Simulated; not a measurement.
# Worked example: the barrier

An elementary step of CH7BO3, closed shell (CH₅BO₃ ([CH3][O][B]([OH])[OH]) + H₂ → BH₃O₂ ([OH][BH][OH]) + CH₄O ([CH3][OH]); bonds formed: B1–H7, O2–H6; bonds broken: B1–O2, H6–H7). “Start” is the structure reached by relaxing down from the saddle towards the reactants; PBE0-D4/def2-TZVP structures. The saddle:

B1  (-0.124, 0.879, 0.214)
O2  (0.426, -0.280, -0.707)
C3  (0.163, -1.632, -0.346)
O4  (-0.784, 0.399, 1.332)
O5  (-0.699, 1.932, -0.476)
H6  (1.247, 0.317, -0.077)
H7  (1.236, 1.178, 0.553)
H8  (0.794, -2.272, -0.962)
H9  (0.370, -1.806, 0.712)
H10  (-0.886, -1.856, -0.539)
H11  (-1.494, 0.990, 1.589)
H12  (-0.248, 2.151, -1.292)
(Å)

Basis: def2-TZVPP and def2-QZVPP; cores frozen in the correlated methods.

Energies in eV:

| quantity | saddle | start |
| --- | --- | --- |
| Hartree–Fock, triple zeta (X = 3) | -7928.45035 | -7931.52255 |
| Hartree–Fock, quadruple zeta (X = 4) | -7928.83076 | -7931.92047 |
| MP2 correlation, X = 3 | -28.32947 | -27.61999 |
| MP2 correlation, X = 4 | -30.44475 | -29.73910 |
| CCSD(T) correlation, X = 3 | -30.07416 | -29.40818 |

Work out the barrier at the basis limit: extrapolate Hartree–Fock as E(X) = E∞ + A exp(−7.88 √X) and the MP2 correlation as E(X) = E∞ + B X^−2.97 (the exponents that Neese and Valeev fitted for def2-TZVPP and QZVPP), then add CCSD(T) − MP2 in triple zeta.

Each step is linear, so take the differences first (saddle − start): Hartree–Fock 3.07220 (X = 3) and 3.08971 (X = 4); MP2 correlation -0.70948 and -0.70565; CCSD(T) correlation -0.66598.
Two points give E∞ = E(4) + w [E(4) − E(3)], with w = 1/(exp(7.88 (2 − √3)) − 1) = 0.1377 for Hartree–Fock and w = 1/((4/3)^2.97 − 1) = 0.7407 for the correlation.
Hartree–Fock: 3.08971 + 0.1377 × 0.01751 = 3.0921 eV.
MP2 correlation: -0.70565 + 0.7407 × 0.00383 = -0.7028 eV.
CCSD(T) − MP2: -0.66598 − (-0.70948) = 0.0435 eV.
Sum: 3.0921 + (-0.7028) + 0.0435 = 2.4328 eV, or 56.10 kcal/mol. Plain CCSD(T) in triple zeta gives 2.4062 eV, so the larger basis shifts the result by 0.0266 eV.

No T1 diagnostic of these runs exceeds 0.013.

Labels in which every atom is bracketed show which atoms are joined, not bond orders.

For scale, one of the runs: CCSD(T)/def2-TZVPP, 253 basis functions, launched by `dft run in.yaml --threads 8 --pin off --events-out ev --progress --plain --max-ram 19148MiB`. Time: 23 s of wall clock on 8 CPU threads of an Intel Xeon 6975P-C; the host was shared. Peak host memory: 6.6 GiB.
